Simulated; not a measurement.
A set of 12 reactions (redistribution), with CCSD(T)/CBS values in kJ/mol:

```tsv
reaction	ΔE
`[OH][GeH]([OH])[O][SiH3]` + `PS` → `[OH][GeH2][O][SiH3]` + `OPS`	41.3
`[OH][Al]([F])[O][SiH3]` + `[Cl][Cd][Br]` → `[OH][Al]([F])[Cl]` + `[SiH3][O][Cd][Br]`	92.5
`CB(S)C[SiH3]` + `NCBCl` → `CB(N)C[SiH3]` + `SCBCl`	-64.6
`[NH]=[Mo](=[NH])([F])[Cl]` + `C[Si]N` → `[CH3][Mo](=[NH])(=[NH])[F]` + `N[Si]Cl`	-12.0
`NB(Cl)Br` + `C1O[SiH2]O[SiH2]1` → `NBBr` + `Cl[SiH]1CO[SiH2]O1`	-39.3
`O[AsH2]` + `[OH][GeH]([OH])[F]` → `O[AsH]O` + `[OH][GeH2][F]`	38.6
`C[SiH2]C(F)S` + `CC(F)=[Se]` → `F[SiH2]C(F)S` + `CC(C)=[Se]`	-158.0
`[AlH2][CH2][GeH3]` + `CC[Se][SiH2]C` → `[CH3][GeH2][CH2][AlH2]` + `CC[Se][SiH3]`	14.7
`F[SiH2][N]([SiH3])[GaH2]` + `CC[SiH2]O` → `O[SiH2][CH2][GaH2]` + `CN([SiH3])[SiH2]F`	67.6
`[CH3][Sn-]1[O]C(C(F)(F)F)=CC(C(F)(F)F)=[O+]1` + `C[O][Sn][OH]` → `C[O][Sn][CH3]` + `[OH][Sn-]1[O]C(C(F)(F)F)=CC(C(F)(F)F)=[O+]1`	13.1
`[SiH3][O][InH][Br]` + `CCB(O)Br` → `[Br][InH][Br]` + `CCB(O)O[SiH3]`	-134.5
`O=[CH][GeH3]` + `C[BH][GeH2][CH3]` → `[CH3][GeH2][GeH3]` + `CBC=O`	-66.1
```

Isolated molecules relaxed with PBE0-D4/def2-TZVP; ΔE leaves out vibrations. CBS: MP2 limit from def2 TZ/QZ plus the TZ coupled-cluster correction, frozen cores. This one scheme is used for every species. Functionals use def2-TZVPP. B3LYP here is the variant with VWN-RPA as its local correlation; programs differ in this. Elements past krypton have def2 core potentials. For As, Br, Cd, Ga, Ge, In, Mo, Se, Sn outer-core shells are correlated without core-valence functions, which leaves a few kJ/mol of doubt a bond. Scalar relativity is left out up to krypton. Each species was taken in one conformer, which may not be the lowest. Close contacts that the SMILES don't draw, and that count in the energies: Ga···O 2.24 Å in `O[SiH2][CH2][GaH2]`.

Task: Give the mean, mean absolute and largest difference (level minus CCSD(T)/CBS, kJ/mol) for: PBE-D4, r2SCAN-D4, PBE0-D4, B3LYP-D4, ωB97M-V, B2PLYP, MP2/def2-TZVPP, SCS-MP2/def2-TZVPP, CCSD/def2-TZVPP, CCSD(T)/def2-TZVPP, HF/def2-QZVPP, HF/CBS(def2), MP2/CBS(def2), CCSD/CBS(def2). (Estimate.)

Result: The calculation gave: 
| level | mean | mean absolute | largest |
| --- | --- | --- | --- |
| PBE-D4 | 0.4 | 7.1 | 28.9 |
| r2SCAN-D4 | 0.4 | 4.6 | 19.6 |
| PBE0-D4 | 0.0 | 4.7 | 19.3 |
| B3LYP-D4 | -0.3 | 3.9 | 12.2 |
| ωB97M-V | -1.2 | 4.0 | 14.0 |
| B2PLYP | 0.0 | 2.9 | -6.6 |
| MP2/def2-TZVPP | 1.3 | 3.7 | 12.6 |
| SCS-MP2/def2-TZVPP | 1.1 | 3.0 | 10.0 |
| CCSD/def2-TZVPP | 0.1 | 2.1 | 6.9 |
| CCSD(T)/def2-TZVPP | 0.5 | 2.2 | 5.6 |
| HF/def2-QZVPP | -0.8 | 10.5 | -32.6 |
| HF/CBS(def2) | -0.9 | 10.6 | -32.5 |
| MP2/CBS(def2) | 0.8 | 2.8 | 12.0 |
| CCSD/CBS(def2) | -0.4 | 2.3 | -5.1 |

The largest T1 diagnostic in the set is 0.022, for `[CH3][Mo](=[NH])(=[NH])[F]` (customary mark 0.02).

CCSD(T)/CBS is a level of theory with its own doubt, and the functionals carry their triple-zeta basis error, so these figures describe this set and don't rank the functionals.

Wall-clock times of runs on species here (3 to 19 atoms): PBE-D4/def2-TZVPP single point (48 runs), 0.95 to 23 s each on 2 to 11 threads, plus one NVIDIA H100 GPU for 5 of the runs; B3LYP-D4/def2-TZVPP single point (48 runs), 1.5 to 37 s each on 2 to 11 threads, plus one NVIDIA H100 GPU for 5 of the runs; B97M-V/def2-TZVPP single point (36 runs), 2.5 to 18 s each on 2 to 11 threads, plus one NVIDIA H100 GPU for 2 of the runs; MP2/def2-QZVPP single point (42 runs), 4.2 to 47 s each on 2 to 11 threads, plus one NVIDIA H100 GPU for 7 of the runs; PBE0-D4/def2-TZVP relaxation (48 runs), 6 s to 3.3 min each on 2 to 11 threads, plus one NVIDIA H100 GPU for 8 of the runs; PBE0-D4/def2-TZVP vibrational analysis (34 runs), 20 s to 5.1 min each on 2 to 4 threads, plus one NVIDIA H100 GPU for 2 of the runs. They ran on various AMD EPYC, Arm Neoverse and Intel Xeon processors (where recorded). Some hosts and some GPUs were shared with other jobs. The program was a development build.
